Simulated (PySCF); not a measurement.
**Level dependence for SMILES C[Se]c1ccc(Br)cc1, C7H7BrSe**

Geometry (Å), atoms numbered from 1 in this order:
```xyz
16

C     3.705   -0.125    0.210
Se    2.683    1.515    0.281
C     0.920    0.812    0.380
C     0.625   -0.552    0.456
C    -0.698   -0.988    0.532
C    -1.733   -0.058    0.534
Br   -3.523   -0.646    0.637
C    -1.456    1.307    0.459
C    -0.136    1.735    0.382
H     4.756    0.181    0.116
H     3.427   -0.725   -0.666
H     3.586   -0.709    1.133
H     1.420   -1.299    0.459
H    -0.920   -2.055    0.590
H    -2.270    2.033    0.460
H     0.073    2.807    0.319
```

Two-component X2C with spin–orbit coupling, PySCF, PBE0-D3(BJ)/def2-SVP geometry. At PBE/pcSseg-1 (x2c-TZVPall-2c with free s on Br, x2c-TZVPall-2c with free s on Se), spin–orbit X2C: σ(Br, atom 7), ppm = 2276; σ(C6), ppm = 56.4; Vzz(Br, atom 7), au = 7.799.

How do these values move with PBE0/pcJ-1 (dyall-v2z on Br, dyall-v2z on Se), spin–orbit X2C; B3LYP/pcJ-1 (dyall-v2z on Br, dyall-v2z on Se), spin–orbit X2C; BHandHLYP/pcJ-1 (dyall-v2z on Br, dyall-v2z on Se), spin–orbit X2C; KT2/pcJ-1 (dyall-v2z on Br, dyall-v2z on Se), spin–orbit X2C; PBE/pcJ-1 (dyall-v2z on Br, dyall-v2z on Se), spin–orbit X2C?

Results:


```tsv
level	σ(Br, atom 7), ppm	σ(C6), ppm	Vzz(Br, atom 7), au	basis functions
PBE0/pcJ-1 (dyall-v2z on Br, dyall-v2z on Se), spin–orbit X2C	2361	59.4	8.152	425
B3LYP/pcJ-1 (dyall-v2z on Br, dyall-v2z on Se), spin–orbit X2C	2309	53.1	8.239	425
BHandHLYP/pcJ-1 (dyall-v2z on Br, dyall-v2z on Se), spin–orbit X2C	2421	58.9	8.361	425
KT2/pcJ-1 (dyall-v2z on Br, dyall-v2z on Se), spin–orbit X2C	2319	70.2	7.799	425
PBE/pcJ-1 (dyall-v2z on Br, dyall-v2z on Se), spin–orbit X2C	2260	55.1	8.007	425
```

σ(Br, atom 7), ppm: from 2260 (PBE/pcJ-1 (dyall-v2z on Br, dyall-v2z on Se), spin–orbit X2C) to 2421 (BHandHLYP/pcJ-1 (dyall-v2z on Br, dyall-v2z on Se), spin–orbit X2C). σ(C6), ppm: from 53.1 (B3LYP/pcJ-1 (dyall-v2z on Br, dyall-v2z on Se), spin–orbit X2C) to 70.2 (KT2/pcJ-1 (dyall-v2z on Br, dyall-v2z on Se), spin–orbit X2C). Vzz(Br, atom 7), au: from 7.799 (PBE/pcSseg-1 (x2c-TZVPall-2c with free s on Br, x2c-TZVPall-2c with free s on Se), spin–orbit X2C) to 8.361 (BHandHLYP/pcJ-1 (dyall-v2z on Br, dyall-v2z on Se), spin–orbit X2C).

Timing: 6 timed runs behind this (inputs of 16 atoms) took 2.2 to 17 min of wall time each (median 9.6 min), on 1 to 2 threads of AMD EPYC 9R14 or Arm Neoverse V1. The hosts were shared with other jobs.
